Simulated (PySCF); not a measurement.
Cl2Ni (SMILES [Cl][Ni][Cl]), triplet, geometry from GFN2-xTB (such geometries of metal compounds can be far from the true shape).

Input for PySCF:
```python
from pyscf import gto, scf, dft

mol = gto.M(
    atom='''
Ni    0.000000    0.000000    0.000000
Cl    0.000000    0.000000    1.934826
Cl   -0.000000   -0.000000   -1.934826
''',
    basis='def2-svp',
    charge=0,
    spin=2,
    verbose=5,
)

mf = dft.UKS(mol)
mf.xc = 'r2scan'
mf.kernel()
mf.analyze()
```

Problem. What does this run give for the nuclear repulsion energy, dipole moment, <S^2>, HOMO energy, number of basis functions?

Solution. 
```
Item                            Result
-------------------------  -----------
nuclear repulsion energy   299.8941 Eh
dipole moment                   0.00 D
<S^2>                            2.003
HOMO energy                   -6.87 eV
number of basis functions           67
```

These values belong to the state on which the SCF converged, which isn't shown to be the lowest.
